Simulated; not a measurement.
All-electron atom: the lawrencium ion Lr49+ in [Kr] 4d10 4f8 (the NIST ground configuration). Calculated with a radial shooting solver on a logarithmic mesh with Libxc functionals: Dirac Kohn-Sham, PBE, spin-unpolarised, spherical densities, finite nucleus; open shells fill j = l - 1/2 first; Fermi nuclear charge, rms radius 5.95 fm (estimated from 0.836 A^(1/3) + 0.57 fm).

Spin-orbit splittings of the eigenvalues, e(l+1/2) - e(l-1/2), with zeta = 2 splitting/(2l+1) and mean radii in bohr:

| shell | occ. | splitting (eV) | zeta (eV) | <r> j=l-1/2 | <r> j=l+1/2 |
|---|---|---|---|---|---|
| 2p | 6 | 6836 | 4557 | 0.03731 | 0.04916 |
| 3p | 6 | 1636 | 1090 | 0.1145 | 0.1352 |
| 3d | 10 | 307.7 | 123.1 | 0.1158 | 0.1216 |
| 4p | 6 | 490.3 | 326.9 | 0.2531 | 0.2877 |
| 4d | 10 | 89.81 | 35.92 | 0.2772 | 0.2863 |
| 4f | 8 | 27.38 | 7.822 | 0.2611 | 0.2652 |

Cost: the run behind this took 0.12 s (wall time) on one thread (processor not recorded).
